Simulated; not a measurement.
Compare A (`C[B](C)[ZnH]`) with its isomer B (`BC[CH2][ZnH]`).

Program: an electronic-structure code. Geometries: PBE0-D4/def2-TZVP. ΔE: electronic, gas phase. CCSD(T)/CBS adds triple-zeta CCSD(T) − MP2 to the extrapolated MP2 energy (def2 sets, frozen cores). Functionals use def2-TZVPP. B3LYP here is the variant with VWN-RPA as its local correlation; programs differ in this. Scalar relativity is left out up to krypton. Each species was taken in one conformer, which may not be the lowest.

**Question.** Which isomer does CCSD(T)/CBS put lower? Give the gap. (An estimate is asked.)

**Answer.** Computed: A, by 13.5 kcal/mol.

**Question.** Give E(B) − E(A) in kcal/mol with B2PLYP, HF/def2-TZVPP, B3LYP-D4, PBE0-D4, PBE-D4, r2SCAN-D4, B3LYP. (Estimate.)

**Answer.** Computed: B2PLYP 13.9, HF/def2-TZVPP 12.8, B3LYP-D4 14.7, PBE0-D4 15.2, PBE-D4 15.9, r2SCAN-D4 15.2, B3LYP 15.1. None reverses the order clearly.

Largest T1 diagnostic: 0.014.

From PBE to PBE0 (25 % exact exchange), in def2-TZVPP and without D4, E(B) − E(A) moves by −0.8 kcal/mol.

Wall-clock times of runs on species here (11 atoms): PBE-D4/def2-TZVPP single point (2 runs), 2.2 to 2.5 s each; PBE0-D4/def2-TZVP vibrational analysis, 2.2 min. They ran on 4 threads of AMD EPYC 7B13 or Arm Neoverse V2 (where recorded). Some hosts were shared with other jobs. The program was a development build.
